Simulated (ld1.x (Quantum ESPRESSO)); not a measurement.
## Building the ultrasoft potential for hydrogen (PBE, non-relativistic).

ld1.x (Quantum ESPRESSO) 7.5 was run on this input:

```
&input
   title='H', zed=1., rel=0, dft='PBE', iswitch=3,
   config='1s1 2p-2',
   nld=2, rlderiv=1.55, eminld=-2.0, emaxld=5.0, deld=0.02
 /
 &inputp
   pseudotype=3, tm=.true., lloc=-2, rcloc=1.20,
   nlcc=.false.,
   which_augfun='PSQ', rmatch_augfun_nc=.true.,
   file_pseudopw='H.UPF', file_wfcaegen='ae.wfc', file_wfcncgen='nc.wfc', file_beta='beta', file_chi='chi', file_wfcusgen='us.wfc'
 /
4
1S  1  0   1.00   0.00  1.10  1.35  0.0
1S  1  0   0.00   3.15  1.10  1.35  0.0
2P  2  1  -2.00   0.05  1.20  1.40  0.0
2P  2  1  -2.00   0.55  1.20  1.40  0.0
 &test
   configts(1)='1s1'
 /
```

Command:

```bash
ld1.x < H.in > H.out
```

Output (shortened: banner, matrices, multipoles, cross overlaps and the repeated all-electron block are left out):

```
Program LD1 v.7.5
     --------------------------- All-electron run ----------------------------

     H

     atomic number is  1.00
     dft =PBE   lsd =0 sic =0 latt =0  beta=0.20 tr2=1.0E-14
     Exchange-correlation= PBE
                           (   1   4   3   4   0   0   0)
     mesh = 929 r(mesh) =  99.48432 a.u. xmin = -7.00 dx = 0.01250
     1 Ry =  13.60569312 eV

     n l     nl                  e(Ry)          e(Ha)          e(eV)
     1 0     1S 1( 1.00)        -0.4772        -0.2386        -6.4927

     final scf error:  5.2E-15 reached in  20 iterations

     Etot =      -0.917874 Ry,      -0.458937 Ha,     -12.488311 eV

     Ekin =       0.894488 Ry,       0.447244 Ha,      12.170134 eV
     Encl =      -1.889246 Ry,      -0.944623 Ha,     -25.704507 eV
     Eh   =       0.579617 Ry,       0.289809 Ha,       7.886098 eV
     Exc  =      -0.502733 Ry,      -0.251367 Ha,      -6.840036 eV

     normalization and overlap integrals

     s(1S/1S) =  1.000000  <r> =   1.6358  <r2> =    3.6635  r(max) =   1.0253

     ------------------------ End of All-electron run ------------------------

     --------------------- Generating US pseudopotential ---------------------

      Generating local potential from pseudized AE potential:
      Matching radius rcloc =   1.2000
      Enforcing V''(0)=0 (lloc=-2)

      Local pseudo, rcloc= 1.191 Estimated cut-off energy=    20.35 Ry
      Wfc-us  1S rcutus= 1.350  Estimated cut-off energy=    25.00 Ry
      Wfc-us  1S rcutus= 1.350  Estimated cut-off energy=    53.60 Ry
      Wfc-us  2P rcutus= 1.384  Estimated cut-off energy=    35.88 Ry
      Wfc-us  2P rcutus= 1.384  Estimated cut-off energy=    36.41 Ry

     Q pseudized with Bessel functions
     Expected ecutrho=     188.5952 due to l1=  1   l2=  1

     ------------------- End of pseudopotential generation -------------------

     Computing logarithmic derivative in   1.55857
     Computing logarithmic derivative in   1.55857
     Computing the partial wave expansion
     R is outside the sphere for l=    0 j= 0.00
     R is outside the sphere for l=    0 j= 0.00
     R is outside the sphere for l=    1 j= 0.00
     R is outside the sphere for l=    1 j= 0.00

     ---------------------- Testing the pseudopotential ----------------------

     H

     atomic number is  1.00   valence charge is  1.00
     dft =PBE   lsd =0 sic =0 latt =0  beta=0.20 tr2=1.0E-14
     mesh = 929 r(mesh) =  99.48432 xmin = -7.00 dx = 0.01250

     n l     nl             e AE (Ry)        e PS (Ry)    De AE-PS (Ry)
     1 0     1S   1( 1.00)       -0.47720       -0.47720        0.00000

     eps = 2.0E-23  iter =  1

     Etot =      -0.917874 Ry,      -0.458937 Ha,     -12.488311 eV
     Etotps =    -0.917408 Ry,      -0.458704 Ha,     -12.481976 eV

     Ekin =       0.765799 Ry,       0.382899 Ha,      10.419222 eV
     Encl =      -1.493911 Ry,      -0.746955 Ha,     -20.325692 eV
     Ehrt =       0.579064 Ry,       0.289532 Ha,       7.878570 eV
     Ecxc =      -0.501797 Ry,      -0.250899 Ha,      -6.827297 eV
     Epseu=      -0.266563 Ry,      -0.133282 Ha,      -3.626778 eV

     ---------------------- End of pseudopotential test ----------------------
```

Generation and configuration tests took about 0.29 s on one core of a shared server CPU.

Transferability test of the new file with ld1.x, input:

```
&input
   title='H', zed=1., rel=0, dft='PBE', iswitch=2,
   config='1s1 2p-2'
 /
 &test
   file_pseudo='H.UPF', nconf=2,
   configts(1)='1s1',
   configts(2)='1s0.5'
 /
```

```bash
ld1.x < H.test.in > H.test.out
```

Pseudopotential blocks of its output, shortened (energy terms left out):

```
     ---------------------- Testing the pseudopotential ----------------------

     n l     nl             e AE (Ry)        e PS (Ry)    De AE-PS (Ry)
     1 0     1S   1( 1.00)       -0.47720       -0.47720        0.00000

     eps = 2.7E-17  iter =  1

     Etot =      -0.917874 Ry,      -0.458937 Ha,     -12.488310 eV
     Etotps =    -0.917408 Ry,      -0.458704 Ha,     -12.481976 eV

     ---------------------- End of pseudopotential test ----------------------

          ---------------------- Testing the pseudopotential ----------------------

     n l     nl             e AE (Ry)        e PS (Ry)    De AE-PS (Ry)
     1 0     1S   1( 0.50)       -0.93202       -0.93170       -0.00032

     eps = 4.7E-15  iter =  8

     Etot =      -0.567893 Ry,      -0.283947 Ha,      -7.726585 eV
     Etotps =    -0.567489 Ry,      -0.283745 Ha,      -7.721086 eV
     dEtot_ae =       0.349980 Ry
     dEtot_ps =       0.349919 Ry,   Delta E=       0.000061 Ry

     ---------------------- End of pseudopotential test ----------------------
```
